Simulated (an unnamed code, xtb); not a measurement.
One start, two levels: H6S2Si2 (intended: SMILES [SiH3]S[SiH2]S), torsions set: Si1-S2-Si3-S4 = -60 deg, H5-Si1-S2-Si3 = 60 deg, S2-Si3-S4-H10 = 60 deg.

```xyz
10

Si     0.0039     0.9936     1.2677
S      1.4390    -0.5459     0.8328
Si     0.6338    -0.9375    -1.1230
S     -1.4178    -1.5558    -0.9726
H     -1.3568     0.4403     1.2162
H      0.2645     1.5646     2.5978
H      0.1186     2.0576     0.2595
H      1.4225    -1.9687    -1.8144
H      0.6922     0.3036    -1.9091
H     -1.8000    -0.3516    -0.3551
```
Charge 0, spin multiplicity 1.

With GFN2-xTB (xtb 6.7.1) the first stationary point (minimum) lies 0.348 eV below the start; the intended bonds are there; point group C1.

### Question
What does PBE0/def2-TZVP, restricted (unnamed code) give from the same start?

### Answer
The same connectivity: the first stationary point (minimum) lies 0.210 eV below the start; the intended bonds are there; point group C1.
Bond lengths (Å): Si1–S2 2.138, Si1–H5 1.487, Si1–H6 1.482, Si1–H7 1.484, S2–Si3 2.137, Si3–S4 2.132, Si3–H8 1.480, Si3–H9 1.485, S4–H10 1.344; angles (°): S2–Si1–H5 110.6, S2–Si1–H6 106.4, S2–Si1–H7 111.3, H5–Si1–H6 109.7, H5–Si1–H7 108.7, H6–Si1–H7 110.1, Si1–S2–Si3 97.6, S2–Si3–S4 115.1, S2–Si3–H8 107.4, S2–Si3–H9 108.1, S4–Si3–H8 104.5, S4–Si3–H9 110.2, H8–Si3–H9 111.5, Si3–S4–H10 94.5. PBE0: Another start of this set ends 0.041 eV lower at this level (same bonds; that end against this one: another conformation, S–Si–S–Si torsions 52° against 91°; C1). Bonds are judged by distance (1.2 times the sum of covalent radii, 1.32 for bridging hydrogen, 1.5 where pieces are held stiffly; atoms across a flat four-ring of two O, N, S or halogen bridges, and doubly bridged s-block atoms, are not joined).
